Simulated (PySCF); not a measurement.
An unknown shows these calculated signals:

¹H NMR (300 MHz, computed): δ 5.04 (s, 2H), 4.11 (sept, 1H), 1.44 (br s, 1H), 1.25 (d, 6H).

¹³C{¹H} NMR (computed): δ 66.5 (CH), 27.3 (CH3).

Theoretical values (PySCF 2.14): coordinates at the GFN2-xTB level, σ from GIAO-PBE0/pcSseg-1. Relativity neglected, gas phase, one conformer, fast rotation and ring inversion assumed for equivalent nuclei.

Shifts are taken against calculated references (same method and geometry level): ¹H, ¹³C vs TMS.

Which of these does the molecule contain: a (CH3)2CH unit, a Si–H bond, a nitrile, a methoxy group, a tert-butyl group, an OH group?

Results:


- A (CH3)2CH unit: yes (δC 27.3, 66.5; δH 1.25 (d), 4.11 (sept)).
- A Si–H bond: yes (δH 5.04 (s)).
- A nitrile: no.
- A methoxy group: no.
- A tert-butyl group: no.
- An OH group: yes (δH 1.44 (br s)).

The data belong to `CC(C)O[SiH2]O`, C₃H₁₀O₂Si; they needn't prove each group on their own.

Carbon signals by region: 1 at 50–100 ppm, 1 below 50 ppm.

The OH or NH signal is concentration- and solvent-dependent in practice; the value given is the gas-phase one. Shifts are as computed. Against solution values, carbons near 30 ppm lie about +3 ppm off and those near 130 ppm about +5 ppm. Of 1309 compounds with measured shifts, 239 miss one by over three times the rms of a fit or turn the order of signals round; such compounds aren't used in these exercises. Multiplicities follow the n + 1 count of equivalent neighbours, as no J values were calculated; m marks all less simple cases, F and P coupling included.

Cost: the PBE0/pcSseg-1 NMR shielding run behind this (16 atoms in its input) needed 35 s of wall time on one thread of Arm Neoverse N1, with a peak memory of 0.83 GiB. The host was shared, so the time is rough.
